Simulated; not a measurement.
Vertical ionisation energy (eV) of eight silicon and germanium compounds: PBE beside CAM-B3LYP, computed with an electronic-structure code for isolated molecules in the bases named; differences from unrounded values. The eight are the first of their class met in an unordered collection, after screening for sound electronic states; none was chosen by its value. Functionals give these values as differences of separate SCF runs (ΔSCF), EOM-CCSD as a root; each molecule has one DFT geometry for both levels.

| molecule | basis | CAM-B3LYP |
|---|---|---|
| H7NSSi2, SMILES N[SiH2]S[SiH3] | def2-SVPD | 9.30 |
| Si(F)(OH)(NH2)2 (FH5N2OSi), SMILES N[Si](N)(O)F | def2-SVPD | 10.32 |
| CH6O2Si2, SMILES O[SiH2]C(=O)[SiH3] | def2-SVPD | 9.09 |
| C₃H₉ClSi₂, SMILES C/C=C(/[SiH3])[SiH2]Cl | def2-SVPD | 9.75 |
| CH11NOSi3, SMILES [SiH3]C([SiH3])O[SiH2]N | def2-SVPD | 9.23 |
| Si(H)(F)(Cl)(OMe) (CH₄ClFOSi), SMILES Cl[SiH](F)OC | def2-SVPD | 11.51 |
| Si(F)2(NCO)(OH) (CHF2NO2Si), SMILES O=C=N[Si](O)(F)F | def2-SVPD | 12.17 |
| C2H7F2NSi, SMILES N[SiH2]CC(F)F | def2-SVPD | 9.78 |

Problem. Estimate the PBE values and say how PBE differs from CAM-B3LYP over the set. (The exact figures need the calculation; the answer reports its results.)

Solution. 
```csv
molecule,PBE,difference
"H7NSSi2, SMILES N[SiH2]S[SiH3]",8.93,-0.37
"Si(F)(OH)(NH2)2 (FH5N2OSi), SMILES N[Si](N)(O)F",9.50,-0.82
"CH6O2Si2, SMILES O[SiH2]C(=O)[SiH3]",8.76,-0.33
"C₃H₉ClSi₂, SMILES C/C=C(/[SiH3])[SiH2]Cl",9.36,-0.39
"CH11NOSi3, SMILES [SiH3]C([SiH3])O[SiH2]N",8.68,-0.55
"Si(H)(F)(Cl)(OMe) (CH₄ClFOSi), SMILES Cl[SiH](F)OC",10.74,-0.77
"Si(F)2(NCO)(OH) (CHF2NO2Si), SMILES O=C=N[Si](O)(F)F",11.43,-0.75
"C2H7F2NSi, SMILES N[SiH2]CC(F)F",9.18,-0.60
```
PBE lies below CAM-B3LYP in 8 and above it in 0 of the eight; the mean signed difference is -0.57 and the largest -0.82 eV.
